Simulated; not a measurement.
Isoelectronic series with 53 electrons, each ion in its NIST ground configuration. Method: scalar-relativistic Kohn-Sham, r2SCAN, spin-unpolarised, spherical densities, finite nucleus; meta-GGA in the generalised Kohn-Sham scheme; Fermi nuclear charge, rms radius of each element as measured or else 0.836 A^(1/3) + 0.57 fm; computed with a radial shooting solver on a logarithmic mesh with Libxc functionals. Total energies (hartree) and orbital eigenvalues (eV) (* marks an orbital that is empty in some or all of the ions):

ion        configuration  E (hartree)        5p*        5s*         4d         4p
I      [Kr] 4d10 5s2 5p5  -7117.11262    -7.3676   -18.0005   -51.4290  -130.7959
Ce5+   [Kr] 4d10 5s2 5p5   -8855.9543   -73.7807   -93.6647  -171.6578  -275.3610
Eu10+  [Kr] 4d10 4f5 5s2  -10816.7953  -158.0848  -185.7385  -298.8210  -426.2342
Er15+      [Kr] 4d10 4f7  -13011.3404  -276.0306  -314.5152  -484.1366  -639.4862
Ta20+      [Kr] 4d10 4f7  -15447.7154  -430.5894  -483.2510  -730.2282  -917.6910
Pt25+      [Kr] 4d10 4f7  -18134.0908  -615.8163  -685.7122  -1022.179  -1245.350
Bi30+      [Kr] 4d10 4f7  -21083.0359  -831.6672  -922.7607  -1359.261  -1622.288
Ra35+      [Kr] 4d10 4f7  -24309.5090  -1078.394  -1195.792  -1741.276  -2049.007

Timing: 8 timed runs behind this took 0.1 to 0.12 s of wall time each (median 0.11 s), on one thread (processor not recorded).
